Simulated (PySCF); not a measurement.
# NQR parameters of SMILES C[Se][Co](<-[C-]#[O+])(<-[C-]#[O+])(<-[C-]#[O+])<-[C-]#[O+], C$_{5}$H$_{3}$CoO$_{4}$Se

Geometry:
| atom | x (Å) | y (Å) | z (Å) |
| --- | --- | --- | --- |
| Co1 | 0.976 | 0.252 | -0.549 |
| Se2 | -0.196 | -0.023 | 1.743 |
| C3 | -2.076 | -0.282 | 1.243 |
| H4 | -2.407 | 0.542 | 0.617 |
| H5 | -2.645 | -0.299 | 2.170 |
| H6 | -2.183 | -1.233 | 0.726 |
| C7 | -0.246 | 0.094 | -1.838 |
| O8 | -1.052 | -0.030 | -2.635 |
| C9 | 2.720 | -0.016 | -0.253 |
| O10 | 3.825 | -0.197 | -0.046 |
| C11 | 1.094 | 2.011 | -0.634 |
| O12 | 1.150 | 3.147 | -0.646 |
| C13 | 0.611 | -1.418 | -0.014 |
| O14 | 0.429 | -2.547 | 0.117 |

Level of theory for the field gradients with picture change: PBE/pcSseg-1 (x2c-SVPall-2c on Co, x2c-TZVPall-2c with s functions decontracted on Se), spin–orbit X2C-1e with SNSO screening, isolated molecule, finite nuclei, structure from GFN2-xTB (PySCF integrals, density fitting). The geometry comes from tight binding, so the shape of the complex may be an artefact.

Quadrupole moments (barn): 59Co 0.42. Density functionals give field gradients at transition metals only roughly, most of all for d10 centres.

Q: Give Vzz, the asymmetry η and eQq/h.

A: 
| nucleus | atoms | Vzz (au) | η | eQq/h (MHz) |
| --- | --- | --- | --- | --- |
| 59Co | Co1 | 1.122 | 0.44 | 110.8 |

Q: What do the heavy atoms' gradients become without picture change?

A: 
```csv
atoms,with picture change,without
Se2,-5.505,-5.679
```

Vzz in au. Without picture change the untransformed operator acts on decoupled orbitals, whose amplitude near the nucleus is too large.

Time and hardware: the PySCF run behind this (14 atoms in its input) took 10 min on one thread of Intel Xeon at 2.5 GHz, with a peak memory of 1.5 GiB. The host was shared with other jobs.
